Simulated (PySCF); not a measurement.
Isomers of C3H7N. All species are isolated molecules in the gas phase. One relaxed conformer stands for each flexible species; it need not be the lowest. Strings in code marks are SMILES.

The numbers are results of PySCF with PBE0-D4/def2-TZVP, not measurements. Delta-SCF ions had no search for a lower state. Excitations are Tamm–Dancoff values on a coarser integration grid. The basis has no diffuse functions, so Rydberg states are missing or too high.

```tsv
species	vertical ionisation energy (Delta-SCF) (eV)	HOMO (eV)	brightest of the four lowest singlets (TDA) (eV)
`C1(CC1)N`	?	-6.89	?
`N(=C)CC` (C–N–C–C torsion 122°)	?	-7.31	?
`C/C=N\C`	9.12	-6.91	8.08
`C=CNC` (C–C–N–C torsion 152°)	7.89	-5.75	6.46
`C(/N)=C\C`	7.90	-5.70	6.90
`C/C=C\N`	7.93	-5.73	7.05
```

Q: Fill in the missing entries.

A: 
- `C1(CC1)N`, vertical ionisation energy (Delta-SCF) (eV): 9.24
- `C1(CC1)N`, brightest of the four lowest singlets (TDA) (eV): 7.79
- `N(=C)CC` (C–N–C–C torsion 122°), vertical ionisation energy (Delta-SCF) (eV): 9.59
- `N(=C)CC` (C–N–C–C torsion 122°), brightest of the four lowest singlets (TDA) (eV): 8.11
